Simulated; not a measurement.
Reactions of C2H9BGe, SMILES `CC[BH][GeH3]`.

Program: an electronic-structure code. Geometries: PBE0-D4/def2-TZVP. ΔE: electronic, gas phase. CCSD(T)/CBS adds triple-zeta CCSD(T) − MP2 to the extrapolated MP2 energy (def2 sets, frozen cores). This one scheme is used for every species. def2 core potentials past Kr. For Ge, W outer-core shells are correlated without core-valence functions, which leaves a few kJ/mol of doubt a bond. Scalar relativity is left out up to krypton. Each species was taken in one conformer, which may not be the lowest.

Q: Order these by ΔE at CCSD(T)/CBS, lowest first. (An estimate is asked.)
A. `CC[BH][GeH3]` + silanol → `CCBO[SiH3]` + GeH₄
B. `CC[BH][GeH3]` + CH₃NH₂ → `CCBCN` + GeH₄
C. `CC[BH][GeH3]` + `[O]=[W](=[O])([OH])[F]` → `C[O][W](=[O])(=[O])[F]` + `C[BH][GeH3]`
D. `CC[BH][GeH3]` + disilane → `[SiH3][SiH2][BH][GeH3]` + ethane

A: A (-146.4 kJ/mol), B (-8.0 kJ/mol), D (+4.3 kJ/mol), C (+36.5 kJ/mol).

Largest T1 diagnostic: 0.023, for `[O]=[W](=[O])([OH])[F]`.

Wall times of runs on species here: PBE0-D4/def2-TZVP vibrational analysis (9 runs), 17 s to 4 min each. They ran on 2 to 4 threads of Arm Neoverse V2 (where recorded). Some shared hosts; development build.
